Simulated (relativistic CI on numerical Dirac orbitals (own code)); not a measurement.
**Sensitivity of the levels of No²¹⁺ to α and to the nuclear radius**

Computed by Dirac-Coulomb-Breit CI, separate exchange-only KLI orbitals for each configuration, derivatives by finite differences, unscaled Slater integrals, QED left out (own radial code, finite nucleus).

CI space (outside the closed core [Xe] 4f14 5d10): 5f 6s2, 5f3, 5f2 6s, 5f 6s 6p, 6s2 6p, 5f2 6p, 6s 6p2, 5f 6p2, 6p3. Double excitations out of closed p, d and f shells are left out; levels of such configurations are missing from the list, as are those of other unlisted configurations, and high levels can miss mixing partners.

With x = (α/α₀)² − 1 an excitation energy changes as ω = ω₀ + qx; K = 2q/ω₀ is the relative enhancement. Terms are leading LS components, so labels can repeat. The field-shift factor is F = δν/δ⟨r²⟩ for the transition from the lowest level.

Lowest level 5f 6s2 2F°_5/2.

```
         Level  ω₀ (cm⁻¹)  q (cm⁻¹)     K  F (GHz/fm²)
5f 6s2 2F°_7/2    31001.8     25240  1.63         13.9
 5f2 6s 4H_7/2   104691.0    720700  13.8        -3260
 5f2 6s 4H_9/2   112262.1    725400  12.9        -3270
 5f2 6s 4F_3/2   117774.3    720500  12.2        -3260
 5f2 6s 4F_5/2   123709.7    723600  11.7        -3260
5f2 6s 4H_11/2   135414.5    746900    11        -3250
 5f2 6s 4H_9/2   139758.8    743800  10.6        -3260
 5f2 6s 4F_7/2   140776.0    742900  10.6        -3240
 5f2 6s 2H_9/2   148756.1    752400  10.1        -3280
 5f2 6s 2F_5/2   151887.3    746000  9.82        -3280
 5f2 6s 2G_7/2   152069.8    748700  9.85        -3270
5f2 6s 4H_13/2   153599.4    757500  9.86        -3240
 5f2 6s 4P_1/2   156602.6    724000  9.25        -3250
```

At this charge transitions that keep the count of f electrons are usually good to a few per cent. Terms inside the open d or f shell come out 10 to 20 % too wide with unscaled integrals. Levels that differ in their count of f electrons can be misplaced by several ten thousand cm⁻¹, since the correlation energy of f electrons is missing or only estimated; rates across such gaps can be off by orders of magnitude.
